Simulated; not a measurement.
Program: an electronic-structure code.

Input:

```yaml
accuracy: low
crystal:
  lattice:
    - [0.0, 5.43, 5.43]
    - [5.43, 0.0, 5.43]
    - [5.43, 5.43, 0.0]
  atoms:
    - { symbol: Si, position: [0.00714925, 0.0484417, -0.04380739] }
    - { symbol: Si, position: [0.1115336, 0.13036127, 0.13853394] }
    - { symbol: Si, position: [-0.00725517, 0.01491894, 0.50633381] }
    - { symbol: Si, position: [0.14251596, 0.17965006, 0.6076596] }
    - { symbol: Si, position: [-0.05327945, 0.49381287, 0.03306548] }
    - { symbol: Si, position: [0.07593363, 0.65552587, 0.09549964] }
    - { symbol: Si, position: [-0.00379096, 0.52960856, 0.50099467] }
    - { symbol: Si, position: [0.14657534, 0.64890561, 0.60120373] }
    - { symbol: Si, position: [0.48359735, -0.01181014, 0.05547357] }
    - { symbol: Si, position: [0.66160836, 0.15001168, 0.09863631] }
    - { symbol: Si, position: [0.5272982, 0.02953754, 0.48546849] }
    - { symbol: Si, position: [0.63593944, 0.07647486, 0.68507662] }
    - { symbol: Si, position: [0.49057182, 0.46596238, -0.00952634] }
    - { symbol: Si, position: [0.58352576, 0.63371787, 0.1145231] }
    - { symbol: Si, position: [0.53226365, 0.41671976, 0.48039282] }
    - { symbol: Si, position: [0.59906361, 0.68289046, 0.60470213] }
    - { symbol: C, position: [0.39160886, 0.62431922, 0.61710345], spin: 1.0 }
magnetization:
  spin_polarized: true
basis:
  ecutwfc: 420.0
kpoints:
  mp_grid: { grid: [2, 2, 2] }
hamiltonian:
  xc: lda
  pseudopotentials: { kind: paw, paw: { folder: soft_1 } }
scf:
  occupations: { method: fermi_dirac, width: 0.02 }
  lower_state_search: "off"
  max_iter: 63
md:
  timestep: 1
  n_steps: 25
  ensemble: nvt_langevin
  temperature: 2100.0
  initial_velocities: maxwell_boltzmann
  seed: 637637
  temperature_schedule: [{ n_steps: 500, end_temperature: 100.0 }]
```

Launched with:

```bash
$ dft run input.yaml --threads 1 --pin off --max-ram 3072MiB --backend cpu --events-out ev --progress --plain --runs-dir out
```

What happens when this is run?

The program refused the input.

```
Error: invalid value for `md.temperature_schedule`: takes 500 steps (the sum of its n_steps), more than the run's md.n_steps: 25 — raise that, or shorten the schedule
```

Run time: the LDA dynamics run behind this (17 atoms in its input) lasted 0.1 s of wall time on one thread of Arm Neoverse V1, with a peak memory of 0.061 GiB. The host was shared with other jobs. The program was a development build.
